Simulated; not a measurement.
The numbers below are computed, except where a source is named.
The iridium ion Ir2+, configuration [Xe] 4f14 5d7.

Code: a radial shooting solver on a logarithmic mesh with Libxc functionals. Model: Dirac Kohn-Sham, BLYP, spin-unpolarised, spherical densities, point nucleus; open shells are shared between the two j in proportion to 2j + 1; speed of light set to 205.554 atomic units (1.5 times the physical value, a model run).

Energy parts (eV):
| part | energy |
|---|---|
| total | -468899.65 |
| kinetic | 493440.72 |
| electron-nucleus | -1137782.57 |
| Hartree | 184594.68 |
| exchange-correlation | -9152.48 |

Orbitals (lengths in bohr, moments of r in powers of bohr; <r^-3> diverges for s and p1/2):
1s1/2: occ. 2; eigenvalue (eV) -71992.29; <r^4> 5.861e-07
2s1/2: occ. 2; eigenvalue (eV) -12221.49; <r^4> 0.00009118
2p1/2: occ. 2; eigenvalue (eV) -11725.96; <r^4> 0.00005610
2p3/2: occ. 4; eigenvalue (eV) -11087.95; <r^-3> 17200; <r^4> 0.00006630
3s1/2: occ. 2; eigenvalue (eV) -2858.326; <r^4> 0.003214
3p1/2: occ. 2; eigenvalue (eV) -2630.275; <r^4> 0.002838
3p3/2: occ. 4; eigenvalue (eV) -2491.757; <r^-3> 3821; <r^4> 0.003209
3d3/2: occ. 4; eigenvalue (eV) -2084.678; <r^-3> 672.6; <r^4> 0.002151
3d5/2: occ. 6; eigenvalue (eV) -2050.747; <r^-3> 622.9; <r^4> 0.002240
4s1/2: occ. 2; eigenvalue (eV) -613.0802; <r^4> 0.07330
4p1/2: occ. 2; eigenvalue (eV) -516.2803; <r^4> 0.07949
4p3/2: occ. 4; eigenvalue (eV) -483.8695; <r^-3> 895.7; <r^4> 0.08984
4d3/2: occ. 4; eigenvalue (eV) -314.3042; <r^-3> 139.0; <r^4> 0.1101
4d5/2: occ. 6; eigenvalue (eV) -307.4425; <r^-3> 127.5; <r^4> 0.1147
5s1/2: occ. 2; eigenvalue (eV) -103.1527; <r^4> 2.113
4f5/2: occ. 6; eigenvalue (eV) -86.5004; <r^-3> 25.97; <r^4> 0.2405
4f7/2: occ. 8; eigenvalue (eV) -85.0562; <r^-3> 25.41; <r^4> 0.2471
5p1/2: occ. 2; eigenvalue (eV) -73.1469; <r^4> 3.154
5p3/2: occ. 4; eigenvalue (eV) -67.9510; <r^-3> 142.7; <r^4> 3.659
5d3/2: occ. 2.8; eigenvalue (eV) -25.0497; <r^-3> 12.26; <r^4> 16.06
5d5/2: occ. 4.2; eigenvalue (eV) -24.4580; <r^-3> 11.08; <r^4> 17.11

The highest occupied level is 5d5/2 at -24.458 eV. The density falls to 0.001 e/bohr^3 at r = 3.61 bohr.

Time and hardware: the run behind this took 0.16 s of wall time on one thread (processor not recorded).
